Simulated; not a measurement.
Values are calculated unless marked as measured or tabulated.
Task: These are the eigenvalues of the occupied orbitals of an atom or ion with whole-number occupations (eV). Level of theory: non-relativistic Kohn-Sham, TPSS, spin-polarised, spherical densities, point nucleus; meta-GGA in the generalised Kohn-Sham scheme (a radial shooting solver on a logarithmic mesh with Libxc functionals).

orbital  eigenvalue
1s down   -83237.36
1s up     -83237.36
2s up     -14202.08
2s down   -14201.77
2p up     -13690.26
2p down   -13690.03
3s up     -3511.846
3s down   -3511.750
3p up     -3267.522
3p down   -3267.413
3d up     -2813.154
3d down   -2812.932
4s up     -888.1996
4s down   -888.0349
4p up     -779.5774
4p down   -779.3814
4d up     -579.1767
4d down   -578.9003
4f up     -306.6640
4f down   -306.3069
5s up     -245.6102
5s down   -243.7388
5p up     -207.2311
5p down   -205.2867
5d up     -142.2243
5d down   -140.2631

Which element is it, and in what charge state? The configuration may be excited. Open shells, if any, are filled with parallel spins first.

Result: Z = 84, polonium, charge +8: Po8+ in [Xe] 4f14 5d8. The list shows which subshells hold electrons but not how many an open one holds; the 1s level, -3058.9 hartree, gives Z - s = 78.2 by -(Z - s)^2/2, which with screening narrows Z to a few neighbours, and the depths of the outer levels then fix element, charge and occupations together.

The calculation behind this took 0.19 s on one thread (processor not recorded).
